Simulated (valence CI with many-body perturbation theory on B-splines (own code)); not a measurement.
# Forbidden lines of Es⁹³⁺

Calculated by valence CI with perturbative core correlation (CI+MBPT): four valence electrons over a frozen Dirac-Fock core [He], radial functions for each j: 11 s, 11 p, 9 d, 7 f, 5 g, 2 h, 1 i, with the one-electron correlation potential Σ1 (screened to all orders), the two-electron term Σ2, the three-electron term Σ3, Breit, model QED; selected single and double excitations, second order for the rest (own B-spline code, finite nucleus).

No measured spectrum was set against this ion. As an estimate, large intervals hold to a few tenths of a per cent, small ones and those within an open d or f shell to about a per cent. Among the levels kept, up to 390 cm⁻¹ of a level comes from second order outside the variational space, and about a tenth of that is noise between levels of different J, which matters for small intervals.

Lines 1 to 46 of 46 in falling wavelength, among levels below 29494 eV, chosen from the decays that carry over 1 % of a level's rate. Wavelengths and rates use the calculated energies. Electric multipoles are in the length gauge, E1 and E2 with the static RPA response of the core. S is in atomic units (e²a₀⁴ for E2 and M2, e²a₀⁶ for E3), for M1 in squared Bohr magnetons. Weak lines are less certain than strong ones. Lines between different terms over intervals too small for the method are left out, as are lines whose strength nearly cancels. The highest levels of a list are the least certain.

Levels are named by their leading jj configuration (3d3/2^4 stands for four electrons in 3d with j = 3/2), which in mixed levels can hold well under half, so a name can repeat and another be missing. Letters in brackets count levels of one name in rising energy.

| λ vac (nm) | Upper | Lower | Type | A (s⁻¹) | S (a.u.) |
| --- | --- | --- | --- | --- | --- |
| 0.2160 | (2s 2p1/2 2p3/2^2) J=2 [a] | (2s 2p1/2^2 2p3/2) J=2 | M1 | 1.22e+12 | 2.27e+00 |
| 0.2148 | (2s^2 2p1/2 2p3/2) J=1 | (2s^2 2p1/2^2) J=0 | M1 | 1.07e+12 | 1.18e+00 |
| 0.2143 | (2s^2 2p1/2 2p3/2) J=2 | (2s^2 2p1/2^2) J=0 | E2 | 2.11e+10 | 4.26e-06 |
| 0.2126 | (2s^2 2p3/2 3p1/2) J=1 | (2s^2 2p1/2 3p1/2) J=0 | M1 | 5.49e+11 | 5.87e-01 |
| 0.2123 | (2s^2 2p3/2^2) J=2 | (2s^2 2p1/2 2p3/2) J=2 | M1 | 8.22e+11 | 1.46e+00 |
| 0.2123 | (2s^2 2p3/2^2) J=2 | (2s^2 2p1/2 2p3/2) J=2 | E2 | 3.86e+10 | 7.44e-06 |
| 0.2118 | (2s^2 2p3/2^2) J=2 | (2s^2 2p1/2 2p3/2) J=1 | M1 | 8.15e+11 | 1.44e+00 |
| 0.2115 | (2s^2 2p3/2 3p3/2) J=3 | (2s^2 2p1/2 3p3/2) J=2 | M1 | 8.33e+11 | 2.04e+00 |
| 0.2095 | (2s^2 2p3/2 3p1/2) J=2 | (2s^2 2p1/2 3p1/2) J=1 | M1 | 8.32e+11 | 1.42e+00 |
| 0.2088 | (2s^2 2p3/2^2) J=0 | (2s^2 2p1/2 2p3/2) J=2 | E2 | 5.95e+10 | 2.11e-06 |
| 0.2083 | (2s^2 2p3/2^2) J=0 | (2s^2 2p1/2 2p3/2) J=1 | M1 | 1.70e+12 | 5.69e-01 |
| 0.1977 | (2s 2p1/2^2 2p3/2) J=2 | (2s^2 2p1/2^2) J=0 | M2 | 4.49e+09 | 6.04e-07 |
| 0.07898 | (2s 2p1/2^2 3p1/2) J=0 | (2s 2p1/2^2 2p3/2) J=1 | M1 | 1.34e+12 | 2.45e-02 |
| 0.07843 | (2s^2 2p3/2 3p1/2) J=2 | (2s^2 2p3/2^2) J=0 | E2 | 3.09e+12 | 4.09e-06 |
| 0.07843 | (2s^2 2p3/2 3p1/2) J=1 | (2s^2 2p3/2^2) J=0 | M1 | 4.44e+11 | 2.38e-02 |
| 0.07833 | (2s^2 2p1/2 3p1/2) J=1 | (2s^2 2p1/2 2p3/2) J=2 | E2 | 7.96e+12 | 6.29e-06 |
| 0.07833 | (2s^2 2p1/2 3p1/2) J=1 | (2s^2 2p1/2 2p3/2) J=2 | M1 | 1.14e+12 | 6.10e-02 |
| 0.07831 | (2s 2p1/2^2 3p1/2) J=0 | (2s 2p1/2^2 2p3/2) J=2 | E2 | 1.59e+13 | 4.18e-06 |
| 0.07826 | (2s^2 2p1/2 3p1/2) J=1 | (2s^2 2p1/2 2p3/2) J=1 | E2 | 7.97e+12 | 6.27e-06 |
| 0.07826 | (2s^2 2p1/2 3p1/2) J=1 | (2s^2 2p1/2 2p3/2) J=1 | M1 | 2.30e+11 | 1.22e-02 |
| 0.07795 | (2s^2 2p3/2 3p1/2) J=2 | (2s^2 2p3/2^2) J=2 | E2 | 1.12e+13 | 1.43e-05 |
| 0.07795 | (2s^2 2p3/2 3p1/2) J=2 | (2s^2 2p3/2^2) J=2 | M1 | 6.82e+11 | 5.99e-02 |
| 0.07795 | (2s^2 2p3/2 3p1/2) J=1 | (2s^2 2p3/2^2) J=2 | E2 | 8.02e+12 | 6.18e-06 |
| 0.07795 | (2s^2 2p3/2 3p1/2) J=1 | (2s^2 2p3/2^2) J=2 | M1 | 1.13e+12 | 5.96e-02 |
| 0.07790 | (2s^2 2p1/2 3p1/2) J=0 | (2s^2 2p1/2 2p3/2) J=2 | E2 | 1.59e+13 | 4.07e-06 |
| 0.07783 | (2s^2 2p1/2 3p1/2) J=0 | (2s^2 2p1/2 2p3/2) J=1 | M1 | 1.32e+12 | 2.32e-02 |
| 0.07067 | (2s^2 2p3/2 3p3/2) J=2 | (2s^2 2p3/2^2) J=0 | E2 | 3.51e+12 | 2.76e-06 |
| 0.07056 | (2s^2 2p1/2 3p3/2) J=2 | (2s^2 2p1/2 2p3/2) J=2 | E2 | 6.07e+12 | 4.74e-06 |
| 0.07055 | (2s^2 2p1/2 3p3/2) J=1 | (2s^2 2p1/2 2p3/2) J=2 | E2 | 4.36e+12 | 2.04e-06 |
| 0.07050 | (2s^2 2p1/2 3p3/2) J=2 | (2s^2 2p1/2 2p3/2) J=1 | E2 | 2.63e+12 | 2.04e-06 |
| 0.07050 | (2s^2 2p1/2 3p3/2) J=1 | (2s^2 2p1/2 2p3/2) J=1 | E2 | 4.39e+12 | 2.05e-06 |
| 0.07047 | (2s^2 2p3/2 3p3/2) J=3 | (2s^2 2p3/2^2) J=2 | E2 | 6.97e+12 | 7.57e-06 |
| 0.07046 | (2s^2 2p3/2 3p3/2) J=1 | (2s^2 2p3/2^2) J=2 | E2 | 6.97e+12 | 3.24e-06 |
| 0.07011 | (2s^2 2p3/2 3p3/2) J=0 | (2s^2 2p3/2^2) J=2 | E2 | 1.76e+13 | 2.66e-06 |
| 0.05308 | (2s^2 2p1/2 3p3/2) J=2 | (2s^2 2p1/2^2) J=0 | E2 | 8.94e+12 | 1.68e-06 |
| 0.05308 | (2s^2 2p1/2 3p3/2) J=1 | (2s^2 2p1/2^2) J=0 | M1 | 9.60e+11 | 1.60e-02 |
| 0.05291 | (2s^2 2p3/2 3p3/2) J=3 | (2s^2 2p1/2 2p3/2) J=2 | E2 | 4.60e+12 | 1.19e-06 |
| 0.05291 | (2s^2 2p3/2 3p3/2) J=3 | (2s^2 2p1/2 2p3/2) J=2 | M1 | 7.38e+11 | 2.84e-02 |
| 0.05290 | (2s^2 2p3/2 3p3/2) J=1 | (2s^2 2p1/2 2p3/2) J=2 | E2 | 9.90e+12 | 1.10e-06 |
| 0.05287 | (2s^2 2p3/2 3p3/2) J=3 | (2s^2 2p1/2 2p3/2) J=1 | E2 | 6.91e+12 | 1.78e-06 |
| 0.05287 | (2s^2 2p3/2 3p3/2) J=1 | (2s^2 2p1/2 2p3/2) J=1 | E2 | 1.15e+12 | 1.28e-07 |
| 0.05280 | (2s^2 2p3/2 3p3/2) J=2 | (2s^2 2p1/2 2p3/2) J=2 | E2 | 7.71e+12 | 1.41e-06 |
| 0.05277 | (2s^2 2p3/2 3p3/2) J=2 | (2s^2 2p1/2 2p3/2) J=1 | E2 | 3.41e+12 | 6.23e-07 |
| 0.05271 | (2s^2 2p3/2 3p3/2) J=0 | (2s^2 2p1/2 2p3/2) J=2 | E2 | 1.15e+13 | 4.17e-07 |
| 0.05181 | (2s 2p1/2^2 3d3/2) J=2 | (2s^2 2p1/2^2) J=0 | E2 | 5.82e+13 | 9.70e-06 |
| 0.05093 | (2s 2p1/2^2 3d5/2) J=2 | (2s^2 2p1/2^2) J=0 | E2 | 1.01e+14 | 1.54e-05 |

Run time: the calculation behind this took 3.3 min of wall time on one thread of Arm Neoverse V2. The host was shared with other jobs, which can slow a run.
